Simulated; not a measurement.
Coulomb parameter of the 5f shell of the mendelevium ion Md3+ in the model configuration [Rn] 5f11 7s1, as a second difference U = [E(n + 1) + E(n - 1) - 2 E(n)] / (1)^2 with all orbitals relaxed. "Bare": the charge of the atom changes with n. "Screened": the 7s shell takes up the change at fixed total charge, which measures U(5f,5f) + U(7s,7s) - 2 U(5f,7s). Calculated with a radial shooting solver on a logarithmic mesh with Libxc functionals: Dirac Kohn-Sham, PBE, spin-unpolarised, spherical densities, point nucleus; open shells are shared between the two j in proportion to 2j + 1.

case	configuration	E - E(n) (eV)
start	[Rn] 5f11 7s1	0.000
bare +1	[Rn] 5f12 7s1	-34.245
bare -1	[Rn] 5f10 7s1	50.993
screened +1	[Rn] 5f12	-12.916
screened -1	[Rn] 5f10 7s2	18.087

U(bare) = 16.749 eV, U(screened by 7s) = 5.170 eV.

Time and hardware: 5 timed runs behind this took 0.21 s of wall time each, on one thread (processor not recorded).
